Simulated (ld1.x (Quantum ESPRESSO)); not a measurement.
# LDA (PZ) PAW dataset for Mo (Z = 42), fully relativistic all-electron reference.

Input for ld1.x (Quantum ESPRESSO) 7.5:

```
&input
   title='Mo', zed=42., rel=2, dft='PZ', iswitch=3,
   config='[Kr] 4d5 5s1 5p0', rel_dist='average',
   nld=5, rlderiv=2.90, eminld=-5.0, emaxld=5.0, deld=0.02
 /
 &inputp
   pseudotype=3, lpaw=.true., tm=.true., lloc=-1, rcloc=1.70,
   nlcc=.true., rcore=1.25,
   which_augfun='PSQ', rmatch_augfun_nc=.true.,
   file_pseudopw='Mo.UPF', file_wfcaegen='ae.wfc', file_wfcncgen='nc.wfc', file_beta='beta', file_chi='chi', file_wfcusgen='us.wfc'
 /
6
5S  1  0   1.00   0.00  1.90  2.65  0.0
5S  1  0   0.00   0.35  1.90  2.65  0.0
4P  2  1   6.00   0.00  1.80  1.95  0.0
5P  3  1   0.00   0.00  1.80  1.95  0.0
4D  3  2   5.00   0.00  1.75  2.15  0.0
4D  3  2   0.00   1.45  1.75  2.15  0.0
 &test
   configts(1)='4p6 4d5 5s1 5p0'
 /
```

Command:

```bash
ld1.x < Mo.in > Mo.out
```

Resulting log (shortened: banner, matrices, multipoles, cross overlaps and the repeated all-electron block are left out):

```
[... start of the log left out ...]

       Warning: n=3, l=2 expected 0 nodes, found 1
       Setting wfc to zero for this iteration
       (This warning will only be printed once per wavefunction)

       Zero norm: self consistency problem; state:  5 (l=  0, j=0.5)
       Zero norm: self consistency problem; state:  5 (l=  0, j=0.5)
       Zero norm: self consistency problem; state:  5 (l=  0, j=0.5)
       Zero norm: self consistency problem; state:  5 (l=  0, j=0.5)
       Zero norm: self consistency problem; state:  5 (l=  0, j=0.5)
       Zero norm: self consistency problem; state:  5 (l=  0, j=0.5)
       Zero norm: self consistency problem; state:  5 (l=  0, j=0.5)
       Zero norm: self consistency problem; state:  5 (l=  0, j=0.5)
       Zero norm: self consistency problem; state:  5 (l=  0, j=0.5)
       Zero norm: self consistency problem; state:  5 (l=  0, j=0.5)
       Zero norm: self consistency problem; state:  5 (l=  0, j=0.5)
       Zero norm: self consistency problem; state:  5 (l=  0, j=0.5)
       Zero norm: self consistency problem; state:  5 (l=  0, j=0.5)
       Zero norm: self consistency problem; state:  5 (l=  0, j=0.5)
       Zero norm: self consistency problem; state:  5 (l=  0, j=0.5)
       Zero norm: self consistency problem; state:  5 (l=  0, j=0.5)
       Zero norm: self consistency problem; state:  5 (l=  0, j=0.5)
       Zero norm: self consistency problem; state:  5 (l=  0, j=0.5)
       Zero norm: self consistency problem; state:  5 (l=  0, j=0.5)
       Zero norm: self consistency problem; state:  5 (l=  0, j=0.5)
       Zero norm: self consistency problem; state:  5 (l=  0, j=0.5)
       Zero norm: self consistency problem; state:  5 (l=  0, j=0.5)
       Zero norm: self consistency problem; state:  5 (l=  0, j=0.5)
       Zero norm: self consistency problem; state:  5 (l=  0, j=0.5)

 %%%%%%%%%%%%%%%%%%%%%%%%%%%%%%%%%%%%%%%%%%%%%%%%%%%%%%%%%%%%%%%%%%%%%%%%%%%%%%
     Error in routine run_pseudo (1):
     Errors in PS-KS equation
 %%%%%%%%%%%%%%%%%%%%%%%%%%%%%%%%%%%%%%%%%%%%%%%%%%%%%%%%%%%%%%%%%%%%%%%%%%%%%%

     stopping ...
```

The run stopped because the pseudo-atom solver did not find the valence states with the expected number of nodes, which is the usual sign of a ghost state.

The run took about 1.3 s on one core of a shared server CPU.
